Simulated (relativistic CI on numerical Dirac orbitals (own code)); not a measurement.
Calculated levels, U40+

Computed by Dirac-Coulomb-Breit CI, KLI orbitals optimised for each configuration, a model potential for QED, unscaled Slater integrals (own radial code, finite nucleus).

Configuration list (outside the closed core [Ar] 3d10 4p6 4d10): 4s2.4f6, 4s2.4f5.5s, 4s2.4f5.5p, 4s.4f7, 4s2.4f5.6s. Levels of other configurations are missing.

| No. | Configuration | Term | J | E (cm⁻¹) | % | Next component (%) | Landé g |
| --- | --- | --- | --- | --- | --- | --- | --- |
| 41 | 4s2.4f6 | 5I | 8 | 317669 | 34 | 31 3K | 1.125 |
| 42 | 4s2.4f6 | 3F | 3 | 324012 | 24 | 21 5F | 1.077 |
| 43 | 4s2.4f6 | 5G | 2 | 327980 | 29 | 16 5D | 1.004 |
| 44 | 4s2.4f6 | 5L | 10 | 331059 | 41 | 41 3O | 1.047 |
| 45 | 4s2.4f6 | 3H | 5 | 332325 | 32 | 14 3I | 1.077 |
| 46 | 4s2.4f6 | 5F | 4 | 338278 | 24 | 19 5D | 1.195 |
| 47 | 4s2.4f6 | 5D | 3 | 339861 | 36 | 27 5H | 1.062 |
| 48 | 4s2.4f6 | 5H | 6 | 340240 | 25 | 17 3K | 1.061 |
| 49 | 4s2.4f6 | 5F | 5 | 341158 | 29 | 16 3G | 1.162 |
| 50 | 4s2.4f6 | 5L | 9 | 342855 | 42 | 25 3N | 1.035 |
| 51 | 4s2.4f6 | 3P | 1 | 343810 | 39 | 33 5D | 1.247 |
| 52 | 4s2.4f6 | 3I | 7 | 344584 | 26 | 20 5H | 1.081 |
| 53 | 4s2.4f6 | 3M | 8 | 345895 | 31 | 19 5L | 1.018 |
| 54 | 4s2.4f6 | 3H | 4 | 348387 | 20 | 19 3F | 1.076 |
| 55 | 4s2.4f6 | 3O | 11 | 352130 | 65 | 35 3N | 1.031 |
| 56 | 4s2.4f6 | 3F | 4 | 352648 | 23 | 19 5D | 1.106 |
| 57 | 4s2.4f6 | 5H | 5 | 356875 | 26 | 22 5G | 1.081 |
| 58 | 4s2.4f6 | 3O | 12 | 357028 | 56 | 44 1Q | 1.040 |
| 59 | 4s2.4f6 | 5G | 6 | 358434 | 25 | 18 3K | 1.071 |
| 60 | 4s2.4f6 | 3K | 7 | 363543 | 32 | 32 5I | 1.084 |
| 61 | 4s2.4f6 | 5P | 1 | 364959 | 37 | 27 5F | 1.465 |
| 62 | 4s2.4f6 | 5I | 6 | 365155 | 27 | 22 3K | 1.044 |
| 63 | 4s2.4f6 | 5K | 9 | 366050 | 38 | 22 3N | 1.080 |
| 64 | 4s2.4f6 | 3G | 5 | 366149 | 28 | 13 5F | 1.092 |
| 65 | 4s2.4f6 | 5G | 3 | 369387 | 23 | 18 3D | 1.022 |
| 66 | 4s2.4f6 | 3F | 2 | 370119 | 26 | 22 3D | 1.050 |
| 67 | 4s2.4f6 | 3H | 4 | 373798 | 19 | 19 5G | 0.989 |
| 68 | 4s2.4f6 | 3M | 8 | 376176 | 42 | 33 3K | 1.016 |
| 69 | 4s2.4f6 | 3I | 5 | 376675 | 28 | 22 3H | 0.996 |
| 70 | 4s2.4f6 | 3P | 0 | 378964 | 45 | 24 5D |  |
| 71 | 4s2.4f6 | 3N | 10 | 379359 | 50 | 27 1N | 1.022 |
| 72 | 4s2.4f6 | 3K | 7 | 380616 | 32 | 23 3I | 1.071 |
| 73 | 4s2.4f6 | 3M | 8 | 380717 | 25 | 22 3K | 1.061 |
| 74 | 4s2.4f6 | 5H | 6 | 381197 | 21 | 16 5I | 1.061 |
| 75 | 4s2.4f6 | 3D | 3 | 383093 | 32 | 16 5H | 1.070 |
| 76 | 4s2.4f6 | 5D | 2 | 383443 | 22 | 21 3P | 1.225 |
| 77 | 4s2.4f6 | 1G | 4 | 384321 | 18 | 18 3H | 1.053 |
| 78 | 4s2.4f6 | 3G | 3 | 387699 | 43 | 29 5G | 0.899 |
| 79 | 4s2.4f6 | 3H | 4 | 388892 | 27 | 23 5G | 0.940 |
| 80 | 4s2.4f6 | 3K | 7 | 390364 | 28 | 22 3L | 1.035 |
| 81 | 4s2.4f6 | 1M | 9 | 392227 | 47 | 42 3M | 1.017 |
| 82 | 4s2.4f6 | 3I | 5 | 396917 | 26 | 20 1H | 0.999 |
| 83 | 4s2.4f6 | 3F | 3 | 397004 | 24 | 14 1F | 1.087 |
| 84 | 4s2.4f6 | 3I | 6 | 397318 | 29 | 17 3H | 1.084 |
| 85 | 4s2.4f6 | 1D | 2 | 398224 | 20 | 20 5D | 1.189 |

Energies count from the lowest computed level.

The mean weight of the leading LS term, summed over parents, in these 45 levels is 31 %, and that of the leading jj configuration (from the same eigenvectors) 73 %, so the LS labels are nominal.

At this charge energies of transitions that change n are usually good to better than 1 %, and those within a shell (Δn = 0) to a few per cent. Terms inside the open d or f shell come out too wide with unscaled integrals, by 10 to 20 % near the neutral atom and by less at high charge.

LS names give the leading component of a level, which can be under half, so a name can repeat, a term be missing and a line seem to break the LS rules.

Time and hardware: the calculation behind this took 1 s of wall time on one thread (processor not recorded).
